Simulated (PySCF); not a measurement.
Geometry:
```tsv
atom	x (Å)	y (Å)	z (Å)
Al1	0.639	-0.010	0.456
C2	0.489	-0.051	2.423
H3	-0.555	0.041	2.770
H4	1.064	0.761	2.902
H5	0.885	-0.993	2.842
C6	2.453	-0.006	-0.319
H7	2.444	-0.103	-1.418
H8	3.077	-0.827	0.076
H9	2.994	0.928	-0.084
N10	-0.445	1.405	-0.309
C11	-1.518	1.258	-1.059
C12	-2.075	0.038	-1.455
C13	-1.539	-1.200	-1.093
N14	-0.467	-1.387	-0.348
H15	-0.208	2.379	-0.142
H16	-2.024	2.169	-1.409
H17	-2.969	0.054	-2.078
H18	-2.060	-2.093	-1.466
H19	-0.247	-2.368	-0.205
```

How the numbers were obtained: geometry: PBE0-D3(BJ)/def2-SVP, B3LYP/pcSseg-1 (pcSseg-2 on Al) with gauge-including orbitals, in PySCF 2.14 (no relativistic terms, in vacuum, one computed conformer, equivalent nuclei averaged).

Shifts are taken against calculated references (same method and geometry level): TMS for $^{13}$C (179.24 ppm), $^{1}$H (31.38 ppm); $^{27}$Al (571.15 ppm) vs [Al(H2O)6]3+; $^{15}$N (263.54 ppm) vs NH3.

```json
{"atoms": "C12", "nucleus": "$^{13}$C", "count": "1", "δ (ppm)": "96.2"}
{"atoms": "C2/C6", "nucleus": "$^{13}$C", "count": "2", "δ (ppm)": "-10.0"}
{"atoms": "H16/H18", "nucleus": "$^{1}$H", "count": "2", "δ (ppm)": "?"}
{"atoms": "Al1", "nucleus": "$^{27}$Al", "count": "1", "δ (ppm)": "165.6"}
{"atoms": "H17", "nucleus": "$^{1}$H", "count": "1", "δ (ppm)": "4.51"}
{"atoms": "N10/N14", "nucleus": "$^{15}$N", "count": "2", "δ (ppm)": "?"}
{"atoms": "H15/H19", "nucleus": "$^{1}$H", "count": "2", "δ (ppm)": "5.61"}
{"atoms": "H3/H4/H5/H7/H8/H9", "nucleus": "$^{1}$H", "count": "6", "δ (ppm)": "?"}
{"atoms": "C11/C13", "nucleus": "$^{13}$C", "count": "2", "δ (ppm)": "167.1"}
```

Estimate the values marked ?.

Results:


- H16/H18: 7.23 ppm, hydrogen on a carbon bonded to C, N
- H3/H4/H5/H7/H8/H9: -0.83 ppm, hydrogen on a carbon bonded to Al
- N10/N14: 187.9 ppm, nitrogen bonded to C, Al, H

Exchangeable OH/NH protons stand at their gas-phase positions; hydrogen bonding in a real sample shifts them, mostly to higher δ. Shifts are as computed, not scaled to solution data. Of 1211 compounds with measured shifts, 218 miss one by over three times the rms of a fit or turn the order of signals round; such compounds aren't used in these exercises. Experimental scales use liquid or dissolved standards, which lie at an offset from isolated NH3 (liquid NH3: subtract about 20 ppm). Unscaled 15N shifts of sp2 nitrogen come out 20 to 40 ppm too high even then.

A run of the B3LYP/pcSseg-1 Al:pcSseg-2 NMR shielding calculation behind this (19 atoms in its input) took 36 s (wall time) on one thread of AMD EPYC 7R43, with a peak memory of 1.1 GiB. The host was shared, so the time is rough.
